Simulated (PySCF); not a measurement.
Mapped SMILES: `[CH3:1][SiH2:2][O:3][CH2:4]/[CH:5]=[CH:6]/[CH2:7][C:8]#[N:9]`. Hydrogens are named by the atom that carries them.

PySCF 2.14.0 with density-fitted response routines calculation with NMR shieldings at PBE0/pcSseg-1/GIAO and coordinates at the GFN2-xTB level; in vacuum, fast rotation and ring inversion assumed for equivalent nuclei, non-relativistic Hamiltonian, a single conformation.

Task: List the cross peaks expected in HSQC, COSY and HMBC spectra.

Result: 

HSQC (one-bond C–H):
```csv
δH,δC
6.19 (H(C5)),144.5 (C5)
5.78 (H(C6)),129.3 (C6)
4.39 (H(C4)),69.6 (C4)
3.01 (H(C7)),22.9 (C7)
0.24 (H(C1)),-2.7 (C1)
```

COSY cross peaks (H two or three bonds apart, from the bond graph; peaks can be absent where the dihedral angle is near 90°):
```csv
δH,δH
6.19 (H(C5)),5.78 (H(C6))
6.19 (H(C5)),4.39 (H(C4))
5.78 (H(C6)),3.01 (H(C7))
5.00 (H(Si2)),0.24 (H(C1))
```

HMBC (two and three bonds, from the bond graph):
```csv
δH,δC
6.19 (H(C5)),"129.3 (C6), 69.6 (C4), 22.9 (C7)"
5.78 (H(C6)),"144.5 (C5), 121.4 (C8), 69.6 (C4), 22.9 (C7)"
5.00 (H(Si2)),"69.6 (C4), -2.7 (C1)"
4.39 (H(C4)),"144.5 (C5), 129.3 (C6)"
3.01 (H(C7)),"144.5 (C5), 129.3 (C6), 121.4 (C8)"
```

Scale: ¹H, ¹³C vs TMS (reference shieldings calculated alike).

Short H···H contacts in this conformer between protons four or more bonds apart (candidates for NOE cross peaks, intensity ∝ r⁻⁶): H(C5)···H(C7) 2.41 Å, H(C4)···H(C6) 2.42 Å.

Shifts are as computed. Against solution values, carbons near 30 ppm lie about +3 ppm off and those near 130 ppm about +5 ppm. Of 1211 compounds with measured shifts, 218 miss one by over three times the rms of a fit or turn the order of signals round; such compounds aren't used in these exercises.

Time and hardware: the PBE0/pcSseg-1 NMR shielding run behind this (20 atoms in its input) took 23 s of wall time on one thread of AMD EPYC 9B45, with a peak memory of 0.95 GiB. The host was shared with other jobs.
